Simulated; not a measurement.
Consider the formal exchange of groups at a Zn–C bond: `CC[C](=O)[ZnH]` + CH₄ → `[CH3][ZnH]` + `CCC=O`.

Computed with an electronic-structure code on PBE0-D4/def2-TZVP structures; ΔE is electronic, products minus reactants. CBS: MP2 limit from def2 TZ/QZ plus the TZ coupled-cluster correction, frozen cores. This one scheme is used for every species. DFT in def2-TZVPP. B3LYP here is the variant with VWN-RPA as its local correlation; programs differ in this. Scalar relativity is left out up to krypton. Each species was taken in one conformer, which may not be the lowest.

Is it downhill or uphill in electronic energy at CCSD(T)/CBS, and by how much? (Best estimate.)

Computed: Nearly level: ΔE = -1.5 kJ/mol.

What do these levels give: PBE-D4, PBE0-D4, B3LYP-D4, ωB97X-V, ωB97M-V, B2PLYP, r2SCAN, HF/def2-TZVPP, MP2/def2-TZVPP, HF/def2-QZVPP, MP2/def2-QZVPP, MP2/CBS(def2)? (Estimate.)

The calculation gave: PBE-D4 5.8, PBE0-D4 -0.5, B3LYP-D4 4.6, ωB97X-V -2.2, ωB97M-V -1.7, B2PLYP -1.3, r2SCAN 2.4, HF/def2-TZVPP -7.9, MP2/def2-TZVPP -6.1, HF/def2-QZVPP -8.0, MP2/def2-QZVPP -5.8, MP2/CBS(def2) -5.4 kJ/mol.

Largest T1 diagnostic among the species: 0.016.

The D4 term adds +4.7 kJ/mol with B3LYP and +2.6 kJ/mol with PBE0; it sums over pairs of atoms, weighted by their polarisabilities, and B3LYP, whose exchange is more repulsive, gets the larger term. From PBE to PBE0 (25 % exact exchange), in def2-TZVPP and without D4, ΔE moves by −6.0 kJ/mol.

Wall-clock times of runs on species here (5 to 11 atoms): PBE-D4/def2-TZVPP single point (4 runs), 0.3 to 2.4 s each on 2 to 4 threads, plus one NVIDIA H100 GPU for one of the runs; PBE0-D4/def2-TZVP vibrational analysis (3 runs), 1.7 to 49 s each on 2 to 4 threads. They ran on AMD EPYC 7R13 or Arm Neoverse V2 (where recorded). Some hosts and some GPUs were shared, and the program was a development build.
